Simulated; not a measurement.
Q: The mean radii <r> (bohr) of the occupied orbitals of an atom or ion are listed with their occupations. Method: Dirac Kohn-Sham, PBE, spin-unpolarised, spherical densities, point nucleus; computed with a radial shooting solver on a logarithmic mesh with Libxc functionals.

orbital      occ.      <r>
1s1/2           2  0.01409
2s1/2           2  0.05841
2p1/2           2  0.04745
2p3/2           4  0.05741
3s1/2           2   0.1520
3p1/2           2   0.1430
3p3/2           4   0.1610
3d3/2           4   0.1390
3d5/2           6   0.1443
4s1/2           2   0.3314
4p1/2           2   0.3303
4p3/2           4   0.3663
4d3/2           4   0.3643
4d5/2           6   0.3753
4f5/2           6   0.3677
4f7/2           8   0.3732
5s1/2           2   0.6983
5p1/2           2   0.7293
5p3/2           4   0.8088
5d3/2           4   0.9167
5d5/2           6   0.9456
6s1/2           2    1.546
6p1/2           2    1.723
6p3/2           4    1.932
5f5/2    0.428571    1.567
5f7/2    0.571429    1.604

Name the element and its charge. Open shells, if any, are shared by 2j + 1.

A: Z = 90, thorium, charge +3: Th3+ in [Rn] 5f1. The 1s radius gives Z: for a bare nucleus <r> = (2 gamma + 1)/(2Z) with gamma = sqrt(1 - (Z/c)^2), 0.01393 bohr for Z = 90, and screening makes it slightly larger (0.01409 here). The occupations add up to 87, and the charge is Z minus that.

Time and hardware: the run behind this took 0.23 s on one thread (processor not recorded).
